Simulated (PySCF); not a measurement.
Method: B3LYP-D3(BJ)/def2-TZVP // B3LYP-D3(BJ)/def2-SVP (PySCF). Isolated molecules, 0 K electronic values unless said otherwise. One relaxed conformer stands for a flexible species; it need not be the lowest. B3LYP has the VWN-RPA correlation part, as in Gaussian. Excitations are Tamm–Dancoff values on a coarser integration grid. The basis has no diffuse functions, so Rydberg states are missing or too high.

Reference species: [Al(F)3(CH3OH)] (neutral, multiplicity 1).

| Property | Value |
|---|---|
| S1–T1 gap (TDA) | 0.42 eV |
| HOMO | -10.16 eV |
| HOMO–LUMO gap | 9.35 eV |

After one change: the S1–T1 gap (TDA) falls by 0.35 eV; the HOMO goes up by 0.13 eV; the HOMO–LUMO gap decreases by 0.23 eV.

Q: Name the change that produced these shifts. The new species is one of these.
A) [Al(F)3(NH3)]
B) [Al(F)3(O(CH3)2)]
C) [Al(F)3(H2O)]
D) [Al(F)3(pyridine)]

A: A, [Al(F)3(NH3)]
